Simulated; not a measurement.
`O=C=NP` and `O=C=[N][GeH3]` differ in one atom or group.

PBE0-D4/def2-TZVP geometries, multiplicity 1. Each molecule was computed in one conformer, which needn't be the lowest.

Scalar relativity is left out up to krypton.

```tsv
property	`O=C=NP`
HOMO–LUMO gap (B3LYP/def2-TZVPP) / eV	6.66
HOMO–LUMO gap (ωB97M-V/def2-TZVPP) / eV	11.18
HOMO energy (PBE/def2-TZVPP) / eV	-6.34
size of the dipole moment (ωB97M-V/def2-TZVPP) / D	2.15
LUMO energy (PBE0/def2-TZVPP) / eV	-0.43
HOMO energy (B3LYP/def2-TZVPP) / eV	-7.33
```

(1) Give the same properties after the change, and the shifts. (Estimate.)

Answers

(1) The program gave:
| property | `O=C=[N][GeH3]` | shift |
| --- | --- | --- |
| HOMO–LUMO gap (B3LYP/def2-TZVPP) / eV | 7.92 | 1.26 |
| HOMO–LUMO gap (ωB97M-V/def2-TZVPP) / eV | 12.43 | 1.25 |
| HOMO energy (PBE/def2-TZVPP) / eV | -7.03 | -0.69 |
| size of the dipole moment (ωB97M-V/def2-TZVPP) / D | 2.89 | 0.74 |
| LUMO energy (PBE0/def2-TZVPP) / eV | 0.01 | 0.44 |
| HOMO energy (B3LYP/def2-TZVPP) / eV | -8.17 | -0.84 |

With PBE0 the HOMO falls by 0.89 eV and the LUMO rises by 0.44 eV, so the gap widens by about 1.33 eV. PBE moves the HOMO by -0.69 eV and ωB97M-V by -0.99 eV. Dipoles are sizes alone; their direction can turn.

B3LYP here is the variant with VWN-RPA as its local correlation; programs differ in this.

Positive LUMOs are unbound, so they and the gaps depend on the basis.

Wall times of runs on species here (6 to 7 atoms): PBE0-D4/def2-TZVPP single point (2 runs), 1.9 s each; B97M-V/def2-TZVPP single point (2 runs), 5 to 7.5 s each; wB97M-V/def2-TZVPP single point (2 runs), 7 to 8 s each; PBE0-D4/def2-TZVP relaxation (2 runs), 21 to 23 s each; PBE0-D4/def2-TZVP vibrational analysis (2 runs), 57 to 85 s each. They ran on 2 threads of AMD EPYC 7R13 or Arm Neoverse V1. The hosts were shared with other jobs. The program was a development build.
